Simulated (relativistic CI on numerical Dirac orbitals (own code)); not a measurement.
What each ingredient does to the levels of Mt XIII

Base calculation: Dirac-Coulomb-Breit CI, KLI orbitals optimised for each configuration, model QED (radiative potential, 1s self-energy scaled to tabulated hydrogen-like ionisation energies), unscaled Slater integrals.

Configurations in the expansion (outside the closed core [Xe] 4f14): 5d10 5f11 6s2 6p6, 5d10 5f13 6s2 6p4, 5d10 5f12 6s2 6p5, 5d10 5f13 6p6, 5d10 5f13 6s 6p5, 5d10 5f12 6s 6p6, 5d10 5f12 6s2 6p4 7s, 5d10 5f11 6s 6p6 6d, 5d10 5f10 6s2 6p6 6d, 5d10 5f12 6s 6p5 7s, 5d9 5f12 6s2 6p6, 5d10 5f9 6s2 6p6 7s2, 5d10 5f12 6p6 7s, 5d8 5f13 6s2 6p6, 5d9 5f13 6s 6p6. Levels of other configurations are missing.

Variants: (1) valence Slater integrals scaled by 0.9; (2) Breit term removed. Shifts of the energy above 5d10 5f13 6s2 6p4 2G°_9/2, in cm⁻¹, for the lowest level and the first level of each name with at least 55 % of one term (blank where a level changes its place among those of its configuration and J or its character, or is not in the variant):

| Level | Base | Δ(1) | Δ(2) |
| --- | --- | --- | --- |
| 5d10 5f13 6s2 6p4 2G°_9/2 | 0 | 0 | 0 |
| 5d10 5f13 6s2 6p4 4G°_11/2 | 710 | -41 | +35 |
| 5d10 5f13 6s2 6p4 2D°_3/2 | 5746 | -476 | -27 |
| 5d10 5f13 6s2 6p4 4D°_1/2 | 46173 | -829 | +1166 |
| 5d10 5f12 6s2 6p5 4H°_13/2 | 160717 | +321 | -3049 |
| 5d10 5f12 6s2 6p5 4I°_15/2 | 162996 | +84 | -3011 |
| 5d10 5f12 6s2 6p5 2P°_1/2 | 183021 | -1800 | -3299 |
| 5d10 5f12 6s2 6p5 4I°_13/2 | 206460 | -700 | -1930 |
| 5d10 5f12 6s2 6p5 2I°_13/2 | 227496 | -2694 | -1815 |
| 5d10 5f12 6s2 6p5 2I°_11/2 | 229118 | -2739 | -1807 |
| 5d10 5f12 6s2 6p5 2K°_15/2 | 244768 | -4624 | -1830 |
| 5d10 5f12 6s2 6p5 4G°_5/2 | 252265 | -1291 | -773 |
| 5d10 5f11 6s2 6p6 4I°_15/2 | 341655 | +836 | -6562 |

At this charge transitions that keep the count of f electrons are usually good to a few per cent. Levels and lines within the n = 5 or 6 shells can be off by up to 10 % or somewhat more, and those that change n by about 2 %, since core polarisation is missing. Levels that differ in their count of f electrons can be misplaced by several ten thousand cm⁻¹, since the correlation energy of f electrons is missing or only estimated; rates across such gaps can be off by orders of magnitude. The computed lowest level isn't the tabulated ground level, which NIST ASD gives as 5f11 4I°15/2; for such ions that label comes from theory and may be the wrong one.

Ionisation energy from one configuration of each of the two ions, the ground ones as tabulated or assumed: base 260.071 eV; valence Slater integrals scaled by 0.9 260.251 eV; Breit term removed 259.827 eV. The NIST ASD value (theoretical) is 257 ± 3 eV.

LS names give the leading component of a level, which can be under half, so a name can repeat, a term be missing and a line seem to break the LS rules.

Run times: 3 timed runs behind this took 5.1 to 5.8 s of wall time each, on one thread (processor not recorded).
